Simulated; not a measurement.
Values are calculated unless marked as measured or tabulated.
Md3+, configuration [Rn] 5f(up 6.75, down 5.25) (fractional occupations, a model configuration).

Level of theory: non-relativistic Kohn-Sham, r2SCAN, spin-polarised, spherical densities, point nucleus; meta-GGA in the generalised Kohn-Sham scheme; relativity is left out, which matters for an element this heavy (a radial shooting solver on a logarithmic mesh with Libxc functionals).

Energy parts (hartree):
| part | energy |
|---|---|
| total | -32034.5528 |
| kinetic | 32028.7268 |
| electron-nucleus | -75928.1193 |
| Hartree | 12372.6879 |
| exchange-correlation | -507.8482 |

Orbitals (lengths in bohr, moments of r in powers of bohr):
1s up: occ. 1; eigenvalue (hartree) -4486.452; <r^4> 2.251e-07
1s down: occ. 1; eigenvalue (hartree) -4486.452; <r^4> 2.251e-07
2s up: occ. 1; eigenvalue (hartree) -794.9874; <r^4> 0.00003469
2s down: occ. 1; eigenvalue (hartree) -794.9869; <r^4> 0.00003469
2p up: occ. 3; eigenvalue (hartree) -771.3679; <r^4> 0.00002139
2p down: occ. 3; eigenvalue (hartree) -771.3675; <r^4> 0.00002139
3s up: occ. 1; eigenvalue (hartree) -207.5688; <r^4> 0.001083
3s down: occ. 1; eigenvalue (hartree) -207.5505; <r^4> 0.001083
3p up: occ. 3; eigenvalue (hartree) -195.8000; <r^4> 0.0009306
3p down: occ. 3; eigenvalue (hartree) -195.7835; <r^4> 0.0009306
3d up: occ. 5; eigenvalue (hartree) -173.8325; <r^4> 0.0005828
3d down: occ. 5; eigenvalue (hartree) -173.8210; <r^4> 0.0005827
4s up: occ. 1; eigenvalue (hartree) -55.77204; <r^4> 0.01940
4s down: occ. 1; eigenvalue (hartree) -55.76958; <r^4> 0.01939
4p up: occ. 3; eigenvalue (hartree) -50.12914; <r^4> 0.01958
4p down: occ. 3; eigenvalue (hartree) -50.12578; <r^4> 0.01957
4d up: occ. 5; eigenvalue (hartree) -39.57749; <r^4> 0.01940
4d down: occ. 5; eigenvalue (hartree) -39.57169; <r^4> 0.01939
4f up: occ. 7; eigenvalue (hartree) -24.86340; <r^4> 0.01738
4f down: occ. 7; eigenvalue (hartree) -24.85124; <r^4> 0.01737
5s up: occ. 1; eigenvalue (hartree) -13.07929; <r^4> 0.3139
5s down: occ. 1; eigenvalue (hartree) -13.03091; <r^4> 0.3133
5p up: occ. 3; eigenvalue (hartree) -10.75239; <r^4> 0.3683
5p down: occ. 3; eigenvalue (hartree) -10.70240; <r^4> 0.3677
5d up: occ. 5; eigenvalue (hartree) -6.61010; <r^4> 0.5527
5d down: occ. 5; eigenvalue (hartree) -6.55768; <r^4> 0.5529
5f up: occ. 6.75; eigenvalue (hartree) -1.67288; <r^4> 2.273
5f down: occ. 5.25; eigenvalue (hartree) -1.62381; <r^4> 2.356
6s up: occ. 1; eigenvalue (hartree) -2.52584; <r^4> 8.172
6s down: occ. 1; eigenvalue (hartree) -2.50202; <r^4> 8.350
6p up: occ. 3; eigenvalue (hartree) -1.86420; <r^4> 12.71
6p down: occ. 3; eigenvalue (hartree) -1.84675; <r^4> 13.00

The highest occupied level is 5f down at -44.186 eV. The density falls to 0.001 e/bohr^3 at r = 3.33 bohr. Summed over all electrons, <r^2> = 49.81 bohr^2, which gives a Langevin (diamagnetic) susceptibility term of -39.4 x 10^-6 cm^3/mol. The spin density at the nucleus is 0.392 e/bohr^3 (1s 0.000, 2s -0.128, 3s -0.570, 4s 0.234, 5s -1.341, 6s 2.198). Virial ratio -V/T = 2.00018. Spin moment in Bohr magnetons: 1.5.

Timing: the run behind this took 0.26 s (wall time) on one thread (processor not recorded).
